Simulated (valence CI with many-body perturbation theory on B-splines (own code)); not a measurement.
Results of a calculation; reference values are marked as such.
# From CI to CI+MBPT in At72+

Level of theory: relativistic CI+MBPT: three valence electrons over a frozen Dirac-Fock core [Ne], a basis of 11 s, 11 p, 9 d, 7 f, 5 g, 2 h, 1 i functions for each j, with the one-electron correlation potential Σ1, the two-electron term Σ2, the three-electron term Σ3, Breit, model QED; selected CI, second order for the rest (own B-spline code, finite nucleus).

The last digits are not significant, and no measured levels were compared; by estimate large intervals hold to a few tenths of a per cent, small ones and those within an open d or f shell to about a per cent.

Each rung adds one term. CI alone is the Dirac-Coulomb CI over the frozen core; QED comes last and gives the full result, which names the levels. Energies are above (3s^2 3p1/2) J=1/2 on the same rung, in Ry.

Levels are named by their leading jj configuration (3d3/2^4 stands for four electrons in 3d with j = 3/2), which in mixed levels can hold well under half, so a name can repeat and another be missing. Letters in brackets count levels of one name in rising energy.

```csv
Level,CI alone
(3s 3p1/2^2) J=1/2,15.61
(3s^2 3p3/2) J=3/2,52.79
(3s 3p1/2 3p3/2) J=3/2 [a],65.62
(3s 3p1/2 3p3/2) J=5/2,67.36
(3s 3p1/2 3p3/2) J=3/2 [b],69.01
(3s 3p1/2 3p3/2) J=1/2,69.99
(3s^2 3d3/2) J=3/2,73.77
(3s 3p1/2 3d3/2) J=3/2 [a],83.94
(3s^2 3d5/2) J=5/2,84.48
(3p1/2^2 3p3/2) J=3/2,85.18
(3s 3p1/2 3d3/2) J=5/2,86.04
(3s 3p1/2 3d3/2) J=1/2,88.37
(3s 3p1/2 3d3/2) J=3/2 [b],89.22
(3s 3p1/2 3d5/2) J=5/2 [a],97.63
(3s 3p1/2 3d5/2) J=7/2,99.09
(3s 3p1/2 3d5/2) J=5/2 [b],99.91
```

(1) What do these energies become with core correlation, Breit and QED?

(2) How does the ionisation energy move along the ladder, and which term matters most?

Results:

(1) (3s 3p1/2^2) J=1/2 15.54 (-0.064); (3s^2 3p3/2) J=3/2 52.26 (-0.533); (3s 3p1/2 3p3/2) J=3/2 [a] 65.03 (-0.583); (3s 3p1/2 3p3/2) J=5/2 66.67 (-0.689); (3s 3p1/2 3p3/2) J=3/2 [b] 68.33 (-0.676); (3s 3p1/2 3p3/2) J=1/2 69.35 (-0.636); (3s^2 3d3/2) J=3/2 72.96 (-0.804); (3s 3p1/2 3d3/2) J=3/2 [a] 83.16 (-0.781); (3s^2 3d5/2) J=5/2 83.45 (-1.035); (3p1/2^2 3p3/2) J=3/2 84.39 (-0.795); (3s 3p1/2 3d3/2) J=5/2 85.11 (-0.930); (3s 3p1/2 3d3/2) J=1/2 87.51 (-0.855); (3s 3p1/2 3d3/2) J=3/2 [b] 88.34 (-0.881); (3s 3p1/2 3d5/2) J=5/2 [a] 96.55 (-1.079); (3s 3p1/2 3d5/2) J=7/2 97.89 (-1.202); (3s 3p1/2 3d5/2) J=5/2 [b] 98.77 (-1.145).

(2) CI alone 9514.4, + Σ1 9515.7, + Σ2 9515.7, + Σ3 9515.6, + Breit 9498.8, + QED 9498.0 eV. The largest step is Breit, -16.8 eV. NIST lists 9500 ± 70 eV (theoretical).

Cost: the run behind this took 85 s (wall time) on one thread of Arm Neoverse V2. The host was shared with other jobs, which can slow a run.
